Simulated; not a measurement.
`O=C[CH2][GeH3]` and `S=C[CH2][GeH3]` differ in one element.

PBE0-D4/def2-TZVP geometries, multiplicity 1. Each molecule was computed in one conformer, which needn't be the lowest.

Scalar relativity is left out up to krypton.

```json
{"property": "HOMO energy (ωB97M-V/def2-TZVPP) / eV", "`O=C[CH2][GeH3]`": "-9.83"}
{"property": "LUMO energy (PBE0/def2-TZVPP) / eV", "`O=C[CH2][GeH3]`": "-0.84"}
{"property": "size of the dipole moment (ωB97M-V/def2-TZVPP) / D", "`O=C[CH2][GeH3]`": "2.88"}
{"property": "HOMO–LUMO gap (B3LYP/def2-TZVPP) / eV", "`O=C[CH2][GeH3]`": "6.08"}
{"property": "HOMO–LUMO gap (PBE0/def2-TZVPP) / eV", "`O=C[CH2][GeH3]`": "6.59"}
{"property": "LUMO energy (PBE/def2-TZVPP) / eV", "`O=C[CH2][GeH3]`": "-1.96"}
```

Task: Give the same properties after the change, and the shifts. (Estimate.)

Result: the program gave:
```tsv
property	`S=C[CH2][GeH3]`	shift
HOMO energy (ωB97M-V/def2-TZVPP) / eV	-8.61	1.22
LUMO energy (PBE0/def2-TZVPP) / eV	-2.09	-1.25
size of the dipole moment (ωB97M-V/def2-TZVPP) / D	2.68	-0.20
HOMO–LUMO gap (B3LYP/def2-TZVPP) / eV	3.88	-2.20
HOMO–LUMO gap (PBE0/def2-TZVPP) / eV	4.30	-2.29
LUMO energy (PBE/def2-TZVPP) / eV	-2.98	-1.02
```

With PBE0 the HOMO rises by 1.04 eV and the LUMO falls by 1.25 eV, so the gap narrows by about 2.29 eV. PBE moves the HOMO by 0.67 eV and ωB97M-V by 1.22 eV. Dipoles are sizes alone; their direction can turn.

B3LYP here is the variant with VWN-RPA as its local correlation; programs differ in this.

Positive LUMOs are unbound, so they and the gaps depend on the basis.

Wall times of runs on species here (10 atoms): PBE0-D4/def2-TZVPP single point (2 runs), 2.1 to 5.5 s each; B97M-V/def2-TZVPP single point, 5.5 s; wB97M-V/def2-TZVPP single point (2 runs), 8.5 to 19 s each; PBE0-D4/def2-TZVP relaxation (2 runs), 18 to 41 s each; PBE0-D4/def2-TZVP vibrational analysis, 2 min. They ran on 4 threads of Arm Neoverse N1 or Arm Neoverse V2 (where recorded). Some hosts were shared, so the times are rough. The program was a development build.
